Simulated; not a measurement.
A geometry optimisation was started from the structure below. C3H6Al2 (intended: SMILES [AlH2][C]1=C[C@@H]1[AlH2]), every atom displaced at random, sigma 0.45 A.

```xyz
11

Al     1.5415    -0.1404    -0.0022
C      0.1614    -1.1097     0.2416
C     -0.9309    -1.2242    -1.4514
C     -0.8899    -0.3449     0.9385
Al    -1.0284     1.5697    -0.2522
H      4.0531    -1.3850    -1.2139
H      2.9228     1.2660     0.9407
H     -0.8140    -2.2825    -1.2822
H     -1.4774    -0.6494     2.2532
H     -0.3556     2.5540    -0.0643
H     -3.1827     1.7466    -0.1078
```
Charge 0, spin multiplicity 1.

**Question.** What does the optimisation end at, by PBE/def2-TZVP, restricted?

**Answer.** After 38 energy evaluations the energy has fallen by 341.5 kcal/mol and it rearranges. Against the start: Newly counted as bonds: Al1–H6 (3.05 → 1.59 Å), Al1–H7 (2.19 → 1.59 Å), C2–C3 (2.02 → 1.40 Å), C3–C4 (2.55 → 1.74 Å), C3–Al5 (3.04 → 2.02 Å), C4–H9 (1.47 → 1.10 Å), Al5–H11 (2.17 → 1.60 Å). The end point (Cs): minimum.

Final geometry:
```xyz
11

Al     2.4083    -0.6395     0.2008
C      0.5250    -0.1173     0.0431
C     -0.5020    -0.1195    -0.9129
C     -0.6427    -0.1054     0.8211
Al    -1.8990     1.1351    -0.1636
H      2.7398    -2.1954     0.2446
H      3.5083     0.5032     0.2766
H     -0.5188    -0.9330    -1.6554
H     -0.7797    -0.9067     1.5643
H     -1.3982     2.6512    -0.1345
H     -3.4411     0.7274    -0.2841
```

Another start of this set ends 12.4 kcal/mol lower at this level (bonds 1 Al–Al, 3 Al–C, 5 Al–H, 3 C–C, 2 C–H; C1). Bonds are judged by distance (1.2 times the sum of covalent radii, 1.32 for bridging hydrogen, 1.5 where pieces are held stiffly; atoms across a flat four-ring of two O, N, S or halogen bridges, and doubly bridged s-block atoms, are not joined).
